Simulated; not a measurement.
All-electron atom: the einsteinium ion Es+ in [Xe] 4f14 5d10 5f11 6p6 7s1 6d2 (not the ground configuration). Calculated with a radial shooting solver on a logarithmic mesh with Libxc functionals: Dirac Kohn-Sham, PBE, spin-unpolarised, spherical densities, finite nucleus; open shells are shared between the two j in proportion to 2j + 1; Fermi nuclear charge, rms radius 5.85 fm (estimated from 0.836 A^(1/3) + 0.57 fm).

Normalised radial functions P(r) = r R(r) (large component), r in bohr:

| r | 6d3/2 |
|---|---|
| 0.0005966 | 0.0000 |
| 0.0007001 | 0.0000 |
| 0.0008216 | 0.0000 |
| 0.0009719 | 0.0000 |
| 0.001141 | 0.0000 |
| 0.001338 | 0.0001 |
| 0.001571 | 0.0001 |
| 0.001843 | 0.0001 |
| 0.002163 | 0.0002 |
| 0.002559 | 0.0002 |
| 0.003003 | 0.0003 |
| 0.003524 | 0.0005 |
| 0.004135 | 0.0007 |
| 0.004852 | 0.0010 |
| 0.005694 | 0.0015 |
| 0.006736 | 0.0022 |
| 0.007905 | 0.0031 |
| 0.009276 | 0.0045 |
| 0.01089 | 0.0065 |
| 0.01277 | 0.0093 |
| 0.01499 | 0.0133 |
| 0.01759 | 0.0188 |
| 0.02081 | 0.0268 |
| 0.02442 | 0.0368 |
| 0.02866 | 0.0498 |
| 0.03363 | 0.0659 |
| 0.03947 | 0.0847 |
| 0.04632 | 0.1052 |
| 0.05479 | 0.1260 |
| 0.0643 | 0.1413 |
| 0.07545 | 0.1469 |
| 0.08854 | 0.1369 |
| 0.1039 | 0.1060 |
| 0.1219 | 0.0521 |
| 0.1442 | -0.0251 |
| 0.1693 | -0.1055 |
| 0.1986 | -0.1726 |
| 0.2331 | -0.2029 |
| 0.2735 | -0.1777 |
| 0.321 | -0.0921 |
| 0.3797 | 0.0455 |
| 0.4456 | 0.1848 |
| 0.5229 | 0.2857 |
| 0.6137 | 0.3087 |
| 0.7202 | 0.2358 |
| 0.8451 | 0.0785 |
| 0.9918 | -0.1287 |
| 1.173 | -0.3519 |
| 1.377 | -0.5295 |
| 1.616 | -0.6467 |
| 1.896 | -0.6940 |
| 2.225 | -0.6764 |
| 2.611 | -0.6084 |
| 3.089 | -0.5025 |
| 3.625 | -0.3872 |
| 4.253 | -0.2739 |
| 4.991 | -0.1764 |
| 5.858 | -0.1020 |
| 6.874 | -0.0517 |
| 8.131 | -0.0214 |
| 9.542 | -0.0077 |
| 11.2 | -0.0022 |
| 13.14 | -0.0005 |

6d3/2: eigenvalue -9.541 eV, 3 radial nodes at r = 0.137, 0.361, 0.900 bohr, <r> = 2.50 bohr, 90 % of the charge inside 3.85 bohr.

The calculation behind this needed 0.26 s of wall time on one thread (processor not recorded).
